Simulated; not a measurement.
Compare A (`[CH3][V](=[NH])([OH])[F]`) with its isomer B (`[CH3][V]([NH2])(=[O])[F]`).

Program: an electronic-structure code. Geometries: PBE0-D4/def2-TZVP. ΔE: electronic, gas phase. CBS: MP2 limit from def2 TZ/QZ plus the TZ coupled-cluster correction, frozen cores. Functionals use def2-TZVPP. B3LYP here is the variant with VWN-RPA as its local correlation; programs differ in this. For V outer-core shells are correlated without core-valence functions, which leaves a few kJ/mol of doubt a bond. Scalar relativity is left out up to krypton. Each species was taken in one conformer, which may not be the lowest.

A:

```xyz
10

C     1.332    0.058    0.269
V    -0.626   -0.275   -0.012
N    -1.310    0.902    0.836
O    -0.948    0.030   -1.727
F    -0.957   -1.879    0.577
H     1.605    1.065   -0.046
H     1.549   -0.070    1.332
H     1.874   -0.690   -0.319
H    -1.841    1.525    1.428
H    -0.679   -0.667   -2.337
```

B:

Z-matrix (Å, degrees):
```
C
V 1 2.010
H 1 1.094 2 106.3
H 1 1.093 2 108.6 3 -118.5
H 1 1.089 2 111.3 3 119.6
N 2 1.810 1 105.3 3 -179.7
O 2 1.553 1 104.5 3 -66.7
F 2 1.742 1 107.0 3 56.7
H 6 1.012 2 122.5 1 -78.5
H 6 1.009 2 125.4 1 108.6
```

Problem. Which isomer does CCSD(T)/CBS put lower? Give the gap. (Estimate.)

Solution. Computed: B, by 77.2 kJ/mol.

Problem. Give E(B) − E(A) in kJ/mol with CCSD/def2-TZVPP, B2PLYP, LDA (SPW92), ωB97M-V, B3LYP, B3LYP-D4, HF/def2-TZVPP. (Estimate.)

Solution. Computed: CCSD/def2-TZVPP -78.8, B2PLYP -86.8, LDA (SPW92) -86.7, ωB97M-V -86.3, B3LYP -86.9, B3LYP-D4 -86.9, HF/def2-TZVPP -79.5. None reverses the order clearly.

Problem. Does the order hold for the free energy at 298.15 K (harmonic terms from PBE0-D4)? (Best estimate.)

Solution. The calculation gave: Yes: G(B) − G(A) = -69.7 kJ/mol, for one conformer each.

Largest T1 diagnostic: 0.032.

From r2SCAN to r2SCAN0 (25 % exact exchange), in def2-TZVPP and without D4, E(B) − E(A) moves by +4.1 kJ/mol. Leaving LDA and LC-ωPBE aside and taking each functional with its dispersion term where it has one, the values, not all of them listed here, spread over 8.9 kJ/mol, from B97M-V to BHLYP-D4. LDA lies +3.8 kJ/mol from PBE without D4.

Wall-clock times of runs on species here (10 atoms): LC-wPBE/def2-TZVPP single point (2 runs), 2.3 to 3.6 s each; BHLYP-D4/def2-TZVPP single point (2 runs), 2.7 to 4.3 s each; B3LYP-D4/def2-TZVPP single point (2 runs), 3.7 to 6.5 s each; wB97M-V/def2-TZVPP single point (2 runs), 8 to 16 s each; PBE0-D4/def2-TZVP relaxation (2 runs), 25 to 28 s each; CCSD(T)/def2-TZVPP single point (2 runs), 2.8 to 6.3 min each. They ran on 4 threads of Arm Neoverse V1 or Intel Xeon Platinum 8581C. The hosts were shared with other jobs. The program was a development build.
